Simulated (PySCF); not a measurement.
## Computed structure and properties of [Ac(NH3)]3+

System: [Ac(NH3)]3+ (singlet); start: template (C3v). Method: PySCF 2.14.0, RKS B3LYP, Ac Stuttgart RSC 1997 with ECP60, N def2-SVP, H def2-SVP; non-relativistic Hamiltonian with scalar-relativistic core potentials where named; density fitting; no spin-orbit coupling.

Input of the relaxation:

```python
mol = gto.M(atom='''
Ac     0.00000    -0.00000    -0.19120
N     -0.00000     0.00000     2.47880
H      0.93916     0.00004     2.87680
H     -0.46961     0.81332     2.87680
H     -0.46955    -0.81335     2.87680''',
    basis={'Ac': 'Stuttgart RSC 1997', 'N': 'def2-SVP', 'H': 'def2-SVP'},
    ecp={'Ac': 'Stuttgart RSC 1997'},
    charge=3, spin=0)
mf = dft.RKS(mol, xc='B3LYP')
mf.grids.atom_grid = (50, 194)  # f atoms: unpruned, at least (60, 302)
mf = mf.density_fit()  # fitting sets: Ac AutoAux, N def2-universal-JKFIT, H def2-universal-JKFIT
mf.conv_tol = 1e-08; mf.max_cycle = 55
mf.kernel(dm0)  # dm0: converged density of the start geometry
# quasi-Newton relaxation in Cartesian coordinates to a largest gradient under 0.00045 Eh/bohr, steps kept in the point group
```

Run from Python with OMP_NUM_THREADS=2; the lines above give its settings. Where DIIS fails, smearing, a level shift and second-order steps follow.
It took 34 s on 2 threads of Arm Neoverse V1, with other jobs on the host, from the converged density of the start.

Course of the relaxation:

```json
{"step": "0", "energy above end (eV)": "0.0730", "largest force component within the symmetry (eV/Å)": "2.088"}
{"step": "1", "energy above end (eV)": "0.0192", "largest force component within the symmetry (eV/Å)": "0.820"}
{"step": "2", "energy above end (eV)": "0.0043", "largest force component within the symmetry (eV/Å)": "0.231"}
{"step": "3", "energy above end (eV)": "0.0020", "largest force component within the symmetry (eV/Å)": "0.150"}
{"step": "4", "energy above end (eV)": "0.0002", "largest force component within the symmetry (eV/Å)": "0.036"}
{"step": "5", "energy above end (eV)": "0.0000", "largest force component within the symmetry (eV/Å)": "0.018"}
{"step": "6", "energy above end (eV)": "0.0000", "largest force component within the symmetry (eV/Å)": "0.002"}
```

Relaxed geometry (C3v):

```xyz
5

Ac    0.0000    0.0000   -0.1484
N     0.0000    0.0000    2.4225
H     0.9376    0.0000    2.8813
H    -0.4688    0.8120    2.8813
H    -0.4688   -0.8120    2.8813
```

| contact | Å |
| --- | --- |
| Ac1–N2 (NH3) | 2.571 |

On the finer grid (75, 302):

```json
{"HOMO": "-25.64 eV", "LUMO": "-18.37 eV", "Dipole about the centre of mass": "4.11 D", "Set of Mulliken populations of Ac1 outside the core potential": "s 4.09, p 12.03, d 10.28, f 0.08", "D3(BJ) dispersion energy (not in the energies)": "-0.199 eV"}
```

```json
{"atom": "Ac1", "Mulliken (e)": "2.52", "Löwdin (e)": "2.41", "spin (e)": "0.00"}
{"atom": "N2", "Mulliken (e)": "-0.34", "Löwdin (e)": "0.03", "spin (e)": "0.00"}
{"atom": "H3", "Mulliken (e)": "0.27", "Löwdin (e)": "0.19", "spin (e)": "0.00"}
{"atom": "H4", "Mulliken (e)": "0.27", "Löwdin (e)": "0.19", "spin (e)": "0.00"}
{"atom": "H5", "Mulliken (e)": "0.27", "Löwdin (e)": "0.19", "spin (e)": "0.00"}
```

A rough frequency check found all modes real, so this is a minimum.

Taking off one NH3 (charge 0, singlet; the rest: singlet) in vacuum, both parts rigid, costs 4.54 eV; the small basis without counterpoise inflates it. Parting with an electron moved from the ligand to the metal can be far cheaper, even downhill.

Rigid scan of NH3 along the line from its metal:

```tsv
distance to N2 (Å)	energy (eV)
2.27	0.481
2.37	0.189
2.47	0.042
2.57	0.000
2.67	0.032
2.77	0.114
2.97	0.366
```

One start shape was tried, so this needn't be the lowest isomer.
